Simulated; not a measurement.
The numbers below are computed, except where a source is named.
All-electron atom: Cf V in [Xe] 4f14 5d10 5f8 6s1 6p6 6f1 (not the ground configuration). Level of theory: scalar-relativistic Kohn-Sham, r2SCAN, spin-polarised, spherical densities, finite nucleus; open shells are filled with parallel spins first (spin-orbit coupling, left out, can overturn this in heavy ions); meta-GGA in the generalised Kohn-Sham scheme; Fermi nuclear charge, rms radius 5.84 fm (estimated from 0.836 A^(1/3) + 0.57 fm) (a radial shooting solver on a logarithmic mesh with Libxc functionals).

Unscreened Slater integrals over Kohn-Sham orbitals (cm^-1). They are taken over the spin-up orbitals.

F0(6f,6f): 53720
F2(6f,6f): 29556
F4(6f,6f): 19989
F6(6f,6f): 14902
F0(6f,5f): 68655
F2(6f,5f): 12027
F4(6f,5f): 4849.5
F6(6f,5f): 2927.5
G0(6f,5f): 2955.7
G2(6f,5f): 3434.9
G4(6f,5f): 2726.3
G6(6f,5f): 2156.8
F0(6f,6p): 66620
F2(6f,6p): 17838
G2(6f,6p): 4642.2
G4(6f,6p): 3533.2
F0(6f,6s): 67612
G3(6f,6s): 1712.1
F0(5f,5f): 189640
F2(5f,5f): 95930
F4(5f,5f): 63202
F6(5f,5f): 46606
F0(5f,6p): 148950
F2(5f,6p): 65810
G2(5f,6p): 39829
G4(5f,6p): 30331
F0(5f,6s): 168890
G3(5f,6s): 51078
F0(6p,6p): 131160
F2(6p,6p): 72247
F0(6p,6s): 141790
G1(6p,6s): 88807
F0(6s,6s): 157140

Derived for the open shells (J is the average intra-shell exchange parameter used in DFT+U). 5f: F4/F2 = 0.659, F6/F2 = 0.486, J = (286 F2 + 195 F4 + 250 F6)/6435 = 7989 cm^-1. 6f: F4/F2 = 0.676, F6/F2 = 0.504, J = (286 F2 + 195 F4 + 250 F6)/6435 = 2498 cm^-1.

Run time: the calculation behind this took 0.29 s of wall time on one thread of Arm Neoverse V2. The host was shared, so the time is rough.
